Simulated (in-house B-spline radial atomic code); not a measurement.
# The neptunium ion Np⁶⁺: [Rn] 10p1 (an excited or competing configuration)

All numbers are computed (Dirac-Hartree-Fock, average of configuration; Fermi nucleus of rms radius 5.74355 fm) with a B-spline radial code for spherical atoms, not measured.

Screening seen three ways: the hydrogenic charge with the same mean radius, Z_r = [3n² - l(l+1)]/(2<r>), the one with the same energy, Z_e = n√(-2ε), and Slater's rules. Values are occupation-weighted means over j. An effective charge above Z reflects the relativistic contraction of the inner shells.

| shell | electrons | ε (eV) | <r> (bohr) | Z_r | Z_e | Slater |
| --- | --- | --- | --- | --- | --- | --- |
| 1s | 2 | -119630 | 0.01344 | 111.61 | 93.77 | 92.70 |
| 2s | 2 | -22705 | 0.05559 | 107.92 | 81.70 | 88.85 |
| 2p | 6 | -19183 | 0.05189 | 96.35 | 75.10 | 88.85 |
| 3s | 2 | -5910.8 | 0.1447 | 93.31 | 62.53 | 81.75 |
| 3p | 6 | -4906.4 | 0.1483 | 84.29 | 56.97 | 81.75 |
| 3d | 10 | -3888.7 | 0.1366 | 76.87 | 50.72 | 71.85 |
| 4s | 2 | -1634 | 0.3142 | 76.39 | 43.84 | 65.25 |
| 4p | 6 | -1296.1 | 0.3361 | 68.44 | 39.04 | 65.25 |
| 4d | 10 | -912.03 | 0.3508 | 59.86 | 32.75 | 53.85 |
| 4f | 14 | -527.11 | 0.3469 | 51.88 | 24.90 | 42.45 |
| 5s | 2 | -452.93 | 0.6542 | 57.32 | 28.85 | 35.35 |
| 5p | 6 | -342.56 | 0.7269 | 50.22 | 25.09 | 35.35 |
| 5d | 10 | -209.35 | 0.8461 | 40.77 | 19.61 | 21.85 |
| 6s | 2 | -142.02 | 1.36 | 39.71 | 19.39 | 15.25 |
| 6p | 6 | -107.16 | 1.557 | 34.05 | 16.84 | 15.25 |
| 10p | 1 | -14.078 | 10.08 | 14.78 | 10.17 | 7.00 |

The least bound orbital is 10p3/2 at -13.89 eV, and it is also the most diffuse (<r> = 10.21 bohr).

Spin-orbit splittings of the orbital energies (j = l + 1/2 above j = l - 1/2 when positive): 2p 4043 eV, 3p 943.7 eV, 3d 188.9 eV, 4p 250.7 eV, 4d 46.27 eV, 4f 12.01 eV, 5p 60.7 eV, 5d 9.464 eV, 6p 13.97 eV, 10p 0.5501 eV.

For the 1s electron the small component carries 13.1 % of the norm, the zero-frequency Breit interaction raises the level by 530.8 eV, self-energy by 365.8 eV, and vacuum polarisation lowers it by 92.7 eV.

The density falls to 0.001 bohr⁻³ at 3.078 bohr; Σ<r²> = 150.73 bohr² gives, by the non-relativistic formula and without the paramagnetism of open shells, a Langevin diamagnetic susceptibility of -119.4×10⁻⁶ cm³/mol.

Cost: the run behind this took 2.5 s (wall time) on one thread (processor not recorded).
